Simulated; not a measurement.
The gradient vanishes at this geometry of CH4Si3.

```xyz
8

Si     1.8198    -0.7253    -0.2039
Si    -1.6560     0.7634    -0.2820
C     -0.1873    -0.7180    -0.1727
Si     0.5840     1.0036    -0.9016
H      1.5343     0.7788     0.4989
H     -1.1500     1.3185     1.0403
H     -0.5055    -1.5056    -0.8556
H     -0.4393    -0.9154     0.8765
```
Charge 0, spin multiplicity 1.

### Question
Is this stationary point a minimum or a saddle point for frozen-core MP2/def2-TZVP, restricted? Give the evidence from the Hessian.

### Answer
Minimum. Modes (cm⁻¹): 158, 256, 371, 411, 468, 568, 606, 715, 724, 757, 893, 998 (the lowest ones). Another start of this set ends 20.5 kcal/mol lower at this level ([Si]1[C@@H]2[SiH2][Si@H]12; C1).
